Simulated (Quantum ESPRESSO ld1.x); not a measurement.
The numbers below are computed, except where a source is named.
Pu10+, 84 electrons, occupied as [Hg] 5f2 6p2 (the NIST ground configuration). Code: ld1.x of Quantum ESPRESSO 7.5. Model: non-relativistic Kohn-Sham, PBEsol, spin-unpolarised, spherical densities, point nucleus; relativity is left out, which matters for an element this heavy.

Radial electron density D(r) = 4 pi r^2 rho(r):

r (bohr),D(r) (e/bohr)
0.002461,28.74
0.003335,44.82
0.00452,65.99
0.006126,90.01
0.008302,111.2
0.01125,121.8
0.01525,118.8
0.02083,113.4
0.02823,127.3
0.03826,160.5
0.05186,175.3
0.07028,156.0
0.09525,156.1
0.1291,170.6
0.1749,131.1
0.239,116.7
0.3239,123.1
0.439,65.72
0.5949,40.54
0.8063,34.30
1.093,15.38
1.481,6.344
2.007,1.732
2.742,0.1223
3.716,0.001545

D(r) has 4 maxima, at r = 0.0121, 0.0498, 0.124, 0.292 bohr, and minima at 0.0205, 0.0818, 0.215 bohr, inside which lie 1.91, 11.43, 30.94 electrons.

The run behind this needed 1.2 s (wall time) on one thread (processor not recorded).
